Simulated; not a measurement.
A single point on C2H8ClNSi, SMILES `C[Si](C)(N)Cl`.

```yaml
crystal:
  periodic: [false, false, false]
  atoms:
    - {symbol: C, position_ang: [-1.670064, 0.063941, -0.397237]}
    - {symbol: Si, position_ang: [0.164794, 0.269255, -0.204942]}
    - {symbol: C, position_ang: [1.102103, -1.323870, -0.033876]}
    - {symbol: N, position_ang: [0.472403, 1.243163, 1.167069]}
    - {symbol: Cl, position_ang: [0.837443, 1.148377, -1.979449]}
    - {symbol: H, position_ang: [-2.091540, -0.446366, 0.472248]}
    - {symbol: H, position_ang: [-1.899876, -0.519574, -1.291085]}
    - {symbol: H, position_ang: [-2.161882, 1.034379, -0.499552]}
    - {symbol: H, position_ang: [0.761443, -1.876049, 0.845394]}
    - {symbol: H, position_ang: [2.173525, -1.136108, 0.070620]}
    - {symbol: H, position_ang: [0.960285, -1.950036, -0.917093]}
    - {symbol: H, position_ang: [1.420923, 1.361637, 1.487427]}
    - {symbol: H, position_ang: [-0.048958, 2.096454, 1.295276]}
basis:
  gaussian: {orbitals: def2-QZVPP}
correlation: {method: mp2}
```

```sh
$ dft run in.yaml --threads 4 --pin off --events-out ev --progress --plain --max-ram 10444MiB
```

Shortened log:

```
Functional definition: HF
3232 factors; integrals over basis functions are off by at most 1.0e-3 eV
mean field evaluation 1: about -24036.4009 eV, gradient 4.7e1 eV
mean field evaluation 2: about -24036.5283 eV, gradient 4.7e1 eV
mean field evaluation 4: about -24041.4178 eV, gradient 4.0e0 eV
mean field evaluation 8: about -24041.4807 eV, gradient 2.2e-1 eV
mean field -24041.48092833 eV, -883.5081282151 hartree, gradient 7.9e-6 eV, S^2 0.000000; 0 other end points of the search recorded, 0 dependent functions left out
13 core orbitals not correlated: weight in the atoms' cores, before any rotation towards them, 1.000 or more for the frozen orbitals, at most 0.000 for the correlated occupied ones
reference -24041.48092833 eV, -883.5081282151 hartree; 16, 16 occupied and 522, 522 virtual orbitals, 3232 factors
second order -25.88494010 eV of doubles, -0.00000000 eV of singles
Total energy: -24067.36586844 eV, -884.4593822185 hartree
```

Run time 38 s (4 threads of an Arm Neoverse V1 on a shared host); peak host memory 4.1 GiB.
